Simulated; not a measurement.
Reactions of ClH$_{7}$N$_{2}$SSi$_{2}$, SMILES `N[SiH2]S[SiH](N)Cl`.

Calculated with an electronic-structure code (gas phase, PBE0-D4/def2-TZVP geometries, no zero-point term in ΔE). CCSD(T)/CBS is the MP2 limit (def2-TZVPP, def2-QZVPP) plus CCSD(T) − MP2 in def2-TZVPP, frozen cores. This one scheme is used for every species. Functionals use def2-TZVPP. One conformer a species, not always the lowest.

```csv
reaction,PBE-D4 (kJ/mol),CCSD(T)/CBS(def2) (kJ/mol)
`N[SiH2]S[SiH](N)Cl` + `C=N` → `C=N[SiH2]N` + `N[SiH](S)Cl`,38,31
`N[SiH2]S[SiH](N)Cl` + `C=N` → `C=N[SiH](N)Cl` + `N[SiH2]S`,36,29
`N[SiH2]S[SiH](N)Cl` + H₂O → `N[SiH](O)Cl` + `N[SiH2]S`,-18,-30
`N[SiH2]S[SiH](N)Cl` + `N[Si](O)(F)F` → `N[SiH2]O[Si](N)(F)F` + `N[SiH](S)Cl`,-35,-51
`N[SiH2]S[SiH](N)Cl` + `N[SiH](F)S` → `N[SiH2]S[SiH](N)F` + `N[SiH](S)Cl`,2,2
`N[SiH2]S[SiH](N)Cl` + `BO` → `BO[SiH2]N` + `N[SiH](S)Cl`,-10,-27
```

Largest T1 diagnostic: 0.014, for `BO`.

Wall times of runs on species here: PBE0-D4/def2-TZVP vibrational analysis (11 runs), 0.8 s to 2.3 min each. They ran on 2 to 4 threads of various Arm Neoverse and Intel Xeon processors (where recorded). Some shared hosts; development build.
